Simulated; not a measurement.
Relaxation of C$_{2}$H$_{7}$FSi (11 atoms, charge 0, multiplicity 1), to a largest force component of 0.03 eV/Å in at most 50 steps.

The calculation used an electronic-structure code, RKS LDA/6-31G*.

```xyz
11
Properties=species:S:1:pos:R:3
Si -0.793 -0.002 0.554
H 1.610 0.012 1.680
F 1.978 -0.044 0.815
C -0.976 1.434 -0.661
H -2.077 1.559 -0.791
H -0.594 2.399 -0.279
H -0.563 1.233 -1.670
C -1.019 -1.426 -0.675
H -1.346 -2.374 -0.208
H -1.685 -1.175 -1.524
H -0.010 -1.614 -1.112
```

Q: Where does it end, and by what steps?

A: It converged. After 16 steps the energy has fallen by 3.885 eV; H2 moved furthest, 2.08 Å. Parted: H2–F3 (0.94 → 2.51 Å). Joined: Si1–H2 (2.65 → 1.51 Å), Si1–F3 (2.78 → 1.62 Å).

```csv
step,energy less start (eV),largest force component (eV/Å),accepted
0,0.0000,0.620,yes
1,-0.1393,0.631,yes
2,-0.2581,0.613,yes
3,-0.3244,0.452,yes
4,-0.3503,0.374,yes
5,-0.3896,0.634,yes
6,-0.6459,2.034,yes
7,-1.5036,3.840,yes
8,-2.6899,2.061,yes
9,-3.3447,1.258,yes
10,-3.5480,2.072,yes
11,-3.7749,0.979,yes
12,-3.8619,0.267,yes
13,-3.8723,0.106,yes
14,-3.8823,0.043,yes
15,-3.8833,0.170,yes
16,-3.8848,0.027,yes
```

```xyz
11
Properties=species:S:1:pos:R:3
Si -0.073 -0.006 0.229
H -0.473 0.026 1.682
F 1.544 -0.057 0.187
C -0.655 1.532 -0.630
H -1.758 1.607 -0.563
H -0.229 2.443 -0.175
H -0.381 1.524 -1.702
C -0.748 -1.527 -0.592
H -0.418 -2.450 -0.084
H -1.855 -1.508 -0.573
H -0.430 -1.585 -1.649
```

Whether the end is a true minimum wasn't checked by a vibrational analysis.

The run took 20 s on 2 threads of Intel(R) Xeon(R) Platinum 8488C (Sapphire Rapids), on a shared host, peak memory 0.14 GiB.
